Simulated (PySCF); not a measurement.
Start geometry of `Clc1cccnc1` from GFN2-xTB (Å):
```
atom  x, y, z in Å
Cl1    2.7868    0.9330   -0.0926
C2     1.1801    0.3041   -0.0406
C3     0.0900    1.1622   -0.0129
C4    -1.1775    0.6047    0.0288
C5    -1.2919   -0.7776    0.0423
N6    -0.2493   -1.5896    0.0159
C7     0.9608   -1.0688   -0.0253
H8     0.2345    2.2318   -0.0230
H9    -2.0549    1.2321    0.0507
H10   -2.2582   -1.2613    0.0766
H11    1.7851   -1.7680   -0.0459
```

Problem. What comes out of this run: B3LYP/def2-SVP geometry optimisation, gas phase in PySCF 2.14.0?

Solution. 
```
atom  x, y, z in Å
Cl1    4.182    1.445   -0.207
C2     2.554    0.822   -0.160
C3     1.459    1.688   -0.134
C4     0.182    1.127   -0.096
C5     0.061   -0.267   -0.084
N6     1.112   -1.091   -0.109
C7     2.334   -0.562   -0.146
H8     1.611    2.769   -0.145
H9    -0.706    1.762   -0.074
H10   -0.929   -0.735   -0.053
H11    3.187   -1.249   -0.166
```

The energy falls by 1.1 kcal/mol over 6 energy and gradient evaluations, the largest force component goes from 0.0134 to 4.1e-04 Eh/bohr, and the atoms move by 0.022 Å rms after alignment. The bond that changes most is Cl1–C2 (aryl chlorine to aromatic C–Cl carbon), which lengthens by 0.018 Å. Bonds longer at the end by more than 0.005 Å: 11 of 11; shorter: 0. Rotational constants go from 5938, 1613, 1269 to 5838, 1585, 1247 MHz. The orientation of the end geometry is arbitrary; only internal coordinates are fixed.

The run used 122 basis functions and 40 SCF cycles in all. Hardware: one thread of an Arm Neoverse V2, shared host with 32 logical CPUs at a one-minute load of 12. Cost: 21 s wall, 0.54 GiB resident at most.

Whether it is a minimum is left open (no frequencies).
